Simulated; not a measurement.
## Molecular dynamics of Cl$_{2}$H$_{2}$OSn

The input (input.yaml):

```yaml
crystal:
  periodic: [false, false, false]
  atoms:
    - { symbol: Sn, position_ang: [-0.154139, -0.153977, -0.075742] }
    - { symbol: O, position_ang: [-0.458542, -0.415341, 1.844916] }
    - { symbol: H, position_ang: [-0.155746, 0.329535, 2.379285] }
    - { symbol: Cl, position_ang: [2.128895, 0.196971, -0.429758] }
    - { symbol: Cl, position_ang: [-1.217118, 1.819222, -0.737076] }
    - { symbol: H, position_ang: [-0.734851, -1.511009, -0.908925] }
basis:
  gaussian: { orbitals: def2-SVP }
hamiltonian:
  xc: pbe0
  dispersion: d4
md:
  timestep: 0.5
  n_steps: 150
  ensemble: nve
  temperature: 1000.0
  initial_velocities: maxwell_boltzmann
  seed: 791310
  masses: [{ species: H, mass: 3.016 }]
```

Run as:

```bash
$ dft run input.yaml --threads 1 --pin off --max-ram 2048MiB --backend cpu --events-out ev --progress --plain --runs-dir out
```

It starts from a relaxed structure.

Output, in part (one step line in 3, the closing report, with atoms numbered from 0):

```
md step     0: t =     0.00 fs  T =  1000.0 K  F+E_penalty+E_count = -32939.21672809 eV  E_kin = 0.517040 eV  conserved = -32938.69968810 eV  (24 SCF iters)
md step     3: t =     1.50 fs  T =   950.0 K  F+E_penalty+E_count = -32939.19060242 eV  E_kin = 0.491202 eV  conserved = -32938.69940075 eV  (32 SCF iters)
md step     6: t =     3.00 fs  T =   861.1 K  F+E_penalty+E_count = -32939.14427519 eV  E_kin = 0.445224 eV  conserved = -32938.69905082 eV  (32 SCF iters)
md step     9: t =     4.50 fs  T =   821.7 K  F+E_penalty+E_count = -32939.12385862 eV  E_kin = 0.424860 eV  conserved = -32938.69899912 eV  (24 SCF iters)
md step    12: t =     6.00 fs  T =   845.4 K  F+E_penalty+E_count = -32939.13640383 eV  E_kin = 0.437117 eV  conserved = -32938.69928664 eV  (32 SCF iters)
md step    15: t =     7.50 fs  T =   859.1 K  F+E_penalty+E_count = -32939.14383098 eV  E_kin = 0.444196 eV  conserved = -32938.69963464 eV  (28 SCF iters)
md step    18: t =     9.00 fs  T =   785.0 K  F+E_penalty+E_count = -32939.10532403 eV  E_kin = 0.405876 eV  conserved = -32938.69944811 eV  (28 SCF iters)
md step    21: t =    10.50 fs  T =   676.8 K  F+E_penalty+E_count = -32939.04880973 eV  E_kin = 0.349939 eV  conserved = -32938.69887086 eV  (28 SCF iters)
md step    24: t =    12.00 fs  T =   661.5 K  F+E_penalty+E_count = -32939.04108237 eV  E_kin = 0.341998 eV  conserved = -32938.69908481 eV  (28 SCF iters)
md step    27: t =    13.50 fs  T =   693.5 K  F+E_penalty+E_count = -32939.05818108 eV  E_kin = 0.358561 eV  conserved = -32938.69962050 eV  (28 SCF iters)
md step    30: t =    15.00 fs  T =   648.5 K  F+E_penalty+E_count = -32939.03480148 eV  E_kin = 0.335300 eV  conserved = -32938.69950144 eV  (28 SCF iters)
md step    33: t =    16.50 fs  T =   543.7 K  F+E_penalty+E_count = -32938.98023316 eV  E_kin = 0.281136 eV  conserved = -32938.69909747 eV  (28 SCF iters)
md step    36: t =    18.00 fs  T =   476.8 K  F+E_penalty+E_count = -32938.94545661 eV  E_kin = 0.246534 eV  conserved = -32938.69892282 eV  (22 SCF iters)
md step    39: t =    19.50 fs  T =   493.4 K  F+E_penalty+E_count = -32938.95420340 eV  E_kin = 0.255093 eV  conserved = -32938.69911074 eV  (28 SCF iters)
md step    42: t =    21.00 fs  T =   545.2 K  F+E_penalty+E_count = -32938.98136102 eV  E_kin = 0.281873 eV  conserved = -32938.69948821 eV  (28 SCF iters)
md step    45: t =    22.50 fs  T =   542.5 K  F+E_penalty+E_count = -32938.98001644 eV  E_kin = 0.280490 eV  conserved = -32938.69952633 eV  (28 SCF iters)
md step    48: t =    24.00 fs  T =   486.0 K  F+E_penalty+E_count = -32938.95029238 eV  E_kin = 0.251301 eV  conserved = -32938.69899116 eV  (28 SCF iters)
md step    51: t =    25.50 fs  T =   496.7 K  F+E_penalty+E_count = -32938.95572201 eV  E_kin = 0.256809 eV  conserved = -32938.69891316 eV  (28 SCF iters)
md step    54: t =    27.00 fs  T =   589.9 K  F+E_penalty+E_count = -32939.00447562 eV  E_kin = 0.304977 eV  conserved = -32938.69949866 eV  (28 SCF iters)
md step    57: t =    28.50 fs  T =   634.8 K  F+E_penalty+E_count = -32939.02783815 eV  E_kin = 0.328219 eV  conserved = -32938.69961915 eV  (27 SCF iters)
md step    60: t =    30.00 fs  T =   593.5 K  F+E_penalty+E_count = -32939.00612490 eV  E_kin = 0.306858 eV  conserved = -32938.69926669 eV  (31 SCF iters)
md step    63: t =    31.50 fs  T =   547.3 K  F+E_penalty+E_count = -32938.98195178 eV  E_kin = 0.282957 eV  conserved = -32938.69899506 eV  (24 SCF iters)
md step    66: t =    33.00 fs  T =   566.2 K  F+E_penalty+E_count = -32938.99180174 eV  E_kin = 0.292760 eV  conserved = -32938.69904170 eV  (24 SCF iters)
md step    69: t =    34.50 fs  T =   638.1 K  F+E_penalty+E_count = -32939.02931086 eV  E_kin = 0.329945 eV  conserved = -32938.69936563 eV  (32 SCF iters)
md step    72: t =    36.00 fs  T =   680.9 K  F+E_penalty+E_count = -32939.05169499 eV  E_kin = 0.352063 eV  conserved = -32938.69963181 eV  (26 SCF iters)
md step    75: t =    37.50 fs  T =   636.1 K  F+E_penalty+E_count = -32939.02824887 eV  E_kin = 0.328906 eV  conserved = -32938.69934307 eV  (28 SCF iters)
md step    78: t =    39.00 fs  T =   576.4 K  F+E_penalty+E_count = -32938.99688842 eV  E_kin = 0.298007 eV  conserved = -32938.69888112 eV  (28 SCF iters)
md step    81: t =    40.50 fs  T =   601.8 K  F+E_penalty+E_count = -32939.01035504 eV  E_kin = 0.311166 eV  conserved = -32938.69918909 eV  (28 SCF iters)
md step    84: t =    42.00 fs  T =   646.3 K  F+E_penalty+E_count = -32939.03379061 eV  E_kin = 0.334177 eV  conserved = -32938.69961373 eV  (28 SCF iters)
md step    87: t =    43.50 fs  T =   608.4 K  F+E_penalty+E_count = -32939.01401436 eV  E_kin = 0.314554 eV  conserved = -32938.69946050 eV  (29 SCF iters)
md step    90: t =    45.00 fs  T =   515.8 K  F+E_penalty+E_count = -32938.96578021 eV  E_kin = 0.266667 eV  conserved = -32938.69911296 eV  (28 SCF iters)
md step    93: t =    46.50 fs  T =   453.7 K  F+E_penalty+E_count = -32938.93356679 eV  E_kin = 0.234593 eV  conserved = -32938.69897398 eV  (23 SCF iters)
md step    96: t =    48.00 fs  T =   458.6 K  F+E_penalty+E_count = -32938.93625756 eV  E_kin = 0.237114 eV  conserved = -32938.69914324 eV  (28 SCF iters)
md step    99: t =    49.50 fs  T =   486.4 K  F+E_penalty+E_count = -32938.95095601 eV  E_kin = 0.251472 eV  conserved = -32938.69948446 eV  (28 SCF iters)
md step   102: t =    51.00 fs  T =   455.5 K  F+E_penalty+E_count = -32938.93507313 eV  E_kin = 0.235524 eV  conserved = -32938.69954954 eV  (28 SCF iters)
md step   105: t =    52.50 fs  T =   361.0 K  F+E_penalty+E_count = -32938.88572387 eV  E_kin = 0.186660 eV  conserved = -32938.69906346 eV  (28 SCF iters)
md step   108: t =    54.00 fs  T =   316.6 K  F+E_penalty+E_count = -32938.86258976 eV  E_kin = 0.163700 eV  conserved = -32938.69889019 eV  (23 SCF iters)
md step   111: t =    55.50 fs  T =   359.0 K  F+E_penalty+E_count = -32938.88504074 eV  E_kin = 0.185622 eV  conserved = -32938.69941824 eV  (26 SCF iters)
md step   114: t =    57.00 fs  T =   370.6 K  F+E_penalty+E_count = -32938.89121111 eV  E_kin = 0.191599 eV  conserved = -32938.69961215 eV  (29 SCF iters)
md step   117: t =    58.50 fs  T =   297.0 K  F+E_penalty+E_count = -32938.85285121 eV  E_kin = 0.153555 eV  conserved = -32938.69929614 eV  (28 SCF iters)
md step   120: t =    60.00 fs  T =   209.1 K  F+E_penalty+E_count = -32938.80711211 eV  E_kin = 0.108121 eV  conserved = -32938.69899121 eV  (23 SCF iters)
md step   123: t =    61.50 fs  T =   184.5 K  F+E_penalty+E_count = -32938.79437273 eV  E_kin = 0.095389 eV  conserved = -32938.69898357 eV  (22 SCF iters)
md step   126: t =    63.00 fs  T =   225.0 K  F+E_penalty+E_count = -32938.81563603 eV  E_kin = 0.116354 eV  conserved = -32938.69928167 eV  (28 SCF iters)
md step   129: t =    64.50 fs  T =   255.4 K  F+E_penalty+E_count = -32938.83165946 eV  E_kin = 0.132062 eV  conserved = -32938.69959778 eV  (29 SCF iters)
md step   132: t =    66.00 fs  T =   206.4 K  F+E_penalty+E_count = -32938.80611636 eV  E_kin = 0.106733 eV  conserved = -32938.69938315 eV  (28 SCF iters)
md step   135: t =    67.50 fs  T =   138.2 K  F+E_penalty+E_count = -32938.77028985 eV  E_kin = 0.071436 eV  conserved = -32938.69885374 eV  (22 SCF iters)
md step   138: t =    69.00 fs  T =   167.5 K  F+E_penalty+E_count = -32938.78568007 eV  E_kin = 0.086584 eV  conserved = -32938.69909585 eV  (22 SCF iters)
md step   141: t =    70.50 fs  T =   241.9 K  F+E_penalty+E_count = -32938.82465992 eV  E_kin = 0.125060 eV  conserved = -32938.69959956 eV  (29 SCF iters)
md step   144: t =    72.00 fs  T =   241.8 K  F+E_penalty+E_count = -32938.82450256 eV  E_kin = 0.125016 eV  conserved = -32938.69948696 eV  (28 SCF iters)
md step   147: t =    73.50 fs  T =   182.2 K  F+E_penalty+E_count = -32938.79331772 eV  E_kin = 0.094204 eV  conserved = -32938.69911357 eV  (29 SCF iters)
md step   150: t =    75.00 fs  T =   152.6 K  F+E_penalty+E_count = -32938.77785067 eV  E_kin = 0.078899 eV  conserved = -32938.69895135 eV  (26 SCF iters)
Total energy: -32938.77787725 eV, -1210.4777602833 hartree
Atom 0 at    -0.216092    -0.154597    -0.038791 Å, force     0.326966     1.243108    -0.286841 eV/Å
Atom 1 at    -0.129673    -0.583271     1.880195 Å, force     1.503398    -0.253080     0.868122 eV/Å
Atom 2 at     0.819437    -0.690938     2.231156 Å, force    -2.048026     0.482257    -1.001661 eV/Å
Atom 3 at     2.090118     0.280076    -0.310046 Å, force    -0.235150    -0.252789    -0.232536 eV/Å
Atom 4 at    -1.166725     1.881305    -0.987765 Å, force     0.381695    -0.854107     0.778089 eV/Å
Atom 5 at    -1.152655    -1.281864    -0.862826 Å, force     0.071118    -0.365389    -0.125174 eV/Å
Dipole moment:     0.009595    -0.526860     0.051053 e Å
```

All steps were run. The conserved energy stayed within 0.15 meV per atom of its start (net change 0.12 meV per atom), so the integration is sound. A run of 0.075 ps of so small a system gives no equilibrium averages.

The same pairs are bonded in the first frame and the last. Pairs count as bonded within 1.25 times the sum of covalent radii (0.12 Å more for H–H).

Last frame:

```xyz
6
Properties=species:S:1:pos:R:3
Sn -0.216 -0.155 -0.039
O -0.130 -0.583 1.880
H 0.819 -0.691 2.231
Cl 2.090 0.280 -0.310
Cl -1.167 1.881 -0.988
H -1.153 -1.282 -0.863
```

Time of the run: 11 min on 1 thread of Intel(R) Xeon(R) Platinum 8375C CPU @ 2.90GHz (Ice Lake) (shared host), peak memory 0.2 GiB.
